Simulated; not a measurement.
Two isomers of CH3GaOS: A = `[OH][Ga]1[CH2][S]1`, B = `[OH][GaH][CH]=S`.

Computed with an electronic-structure code on PBE0-D4/def2-TZVP structures; ΔE is electronic, products minus reactants. CCSD(T)/CBS adds triple-zeta CCSD(T) − MP2 to the extrapolated MP2 energy (def2 sets, frozen cores). Functionals use def2-TZVPP. B3LYP here is the variant with VWN-RPA as its local correlation; programs differ in this. For Ga outer-core shells are correlated without core-valence functions, which leaves a few kJ/mol of doubt a bond. Scalar relativity is left out up to krypton. One conformer a species, not always the lowest.

(1) Which is lower in electronic energy at CCSD(T)/CBS, and by how much? (Estimate.)

(2) Give E(B) − E(A) in kcal/mol with BLYP-D4, r2SCAN-D4, B2PLYP, LDA (SPW92), B3LYP-D4, HF/def2-TZVPP, CCSD(T)/def2-SVP. (An estimate is asked.)

(3) Does the order hold for the free energy at 298.15 K (harmonic terms from PBE0-D4)? (Estimate.)

Largest T1 diagnostic: 0.016.

Answers

(1) The program gave: A, by 13.4 kcal/mol.

(2) The program gave: BLYP-D4 9.1, r2SCAN-D4 15.8, B2PLYP 11.9, LDA (SPW92) 18.9, B3LYP-D4 10.7, HF/def2-TZVPP 8.1, CCSD(T)/def2-SVP 9.1. None reverses the order clearly.

(3) The program gave: Yes: G(B) − G(A) = +9.0 kcal/mol, for one conformer each. Modes under 60 cm⁻¹, often nearly free rotors, make the harmonic entropy too high.

Leaving LDA and LC-ωPBE aside and taking each functional with its dispersion term where it has one, the values, not all of them listed here, spread over 8.0 kcal/mol, from BLYP-D4 to PBE-QIDH. LDA lies +3.5 kcal/mol from PBE without D4. From BLYP to BHLYP (50 % exact exchange), in def2-TZVPP and without D4, E(B) − E(A) moves by +2.4 kcal/mol.

Wall-clock times of runs on species here (7 atoms): BLYP-D4/def2-TZVPP single point (2 runs), 2.6 to 3.1 s each; r2SCAN-D4/def2-TZVPP single point (2 runs), 4.9 to 6 s each; B3LYP-D4/def2-TZVPP single point (2 runs), 6 to 7 s each; PBE0-D4/def2-TZVP vibrational analysis (2 runs), 87 s to 2.4 min each. They ran on 2 threads of AMD EPYC 7R13 or Intel Xeon Platinum 8488C. The hosts were shared, and the program was a development build.
